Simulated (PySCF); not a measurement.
# A ladder of Hamiltonians for Ts(107+) (tennessine, charge +107)

Occupied: 1s1/2, 2s1/2, 2p1/2, 2p3/2. Hartree-Fock calculated with PySCF 2.14 in an uncontracted even-tempered set (15 s from 43 bohr⁻², ratio 2.7; 14 p from 51 bohr⁻², ratio 2.7), Gaussian nucleus throughout. NR is non-relativistic, sf-X2C the spin-free one-electron X2C Hamiltonian, X2C adds the bare one-electron spin-orbit term, X2C-SNSO screens it by Boettger's factors, DC is four-component Dirac-Coulomb, and the Gaunt and Breit terms are added at first order (total energies over the DC spinors, levels after relaxing the spinors in that mean field). QED terms are absent. Levels marked empty are virtual spinors of this ion.

| level (eV) | NR | sf-X2C | X2C | X2C-SNSO |
| --- | --- | --- | --- | --- |
| 1s1/2 | -178648.5 | -230839.9 | -230490.4 | -230506.4 |
| 2s1/2 | -42087.7 | -58174.7 | -58082.6 | -58086.6 |
| 2p1/2 | -41471.3 | -45898.1 | -57568.8 | -57223.9 |
| 2p3/2 | -41471.3 | -45898.1 | -42863.8 | -42909.4 |
| 3s1/2 (empty) | -17964.8 | -23090.1 | -23072.5 | -23073.2 |
| 3p1/2 (empty) | -17772.6 | -19638.5 | -22849.5 | -22759.4 |
| 3p3/2 (empty) | -17772.6 | -19638.5 | -18748.5 | -18762.0 |

Where do the four-component calculations put these levels?

1s1/2: DC -231065.1, DC+Gaunt -229875.4, DC+Breit -229941.7; 2s1/2: DC -58205.6, DC+Gaunt -58041.3, DC+Breit -58056.6; 2p1/2: DC -57399.7, DC+Gaunt -57119.1, DC+Breit -57136.8; 2p3/2: DC -42960.9, DC+Gaunt -42831.1, DC+Breit -42850.8; 3s1/2 (empty): DC -23101.9, DC+Gaunt -23057.2, DC+Breit -23063.2; 3p1/2 (empty): DC -22806.5, DC+Gaunt -22735.2, DC+Breit -22742.3; 3p3/2 (empty): DC -18773.7, DC+Gaunt -18739.2, DC+Breit -18746.3 (eV).

| Hamiltonian | E (hartree) | E − E(DC) (hartree) | CPU seconds |
| --- | --- | --- | --- |
| NR | -26362.9207 | 6775.6151 | 0.23 |
| sf-X2C | -32688.6404 | 449.8954 | 0.19 |
| X2C | -33111.1958 | 27.3400 | 0.19 |
| X2C-SNSO | -33092.0977 | 46.4381 | 0.19 |
| DC | -33138.5358 | 0.0000 | 8.1 |
| DC+Gaunt | -33066.3857 | 72.1501 | 13 |
| DC+Breit | -33071.7692 | 66.7666 | 38 |

Weight of the small component: 1s1/2 0.231, 2s1/2 0.0587, 2p1/2 0.0596, 2p3/2 0.0439, 3s1/2 0.0230, 3p1/2 0.0230, 3p3/2 0.0189.

The whole ladder took 62 s of wall time on 1 thread of Neoverse-V2 (shared host), launched as `OMP_NUM_THREADS=1 python relrun3.py TASK.json OUT` (a driver that calls PySCF for each Hamiltonian).

Dirac-Coulomb iterations, started from the X2C spinors:

```
with_ssss True, with_gaunt False, with_breit False
light speed = 137.03599967994
init E= -32521.9154289159
cycle= 1 E= -33138.5020902988  delta_E= -617  |g|= 18.1  |ddm|= 0.258
cycle= 2 E= -33138.53578336  delta_E= -0.0337  |g|= 0.241  |ddm|= 0.00725
cycle= 3 E= -33138.5357983931  delta_E= -1.5e-05  |g|= 0.00371  |ddm|= 0.00023
cycle= 4 E= -33138.5357983977  delta_E= -4.61e-09  |g|= 3.37e-05  |ddm|= 3.13e-06
```
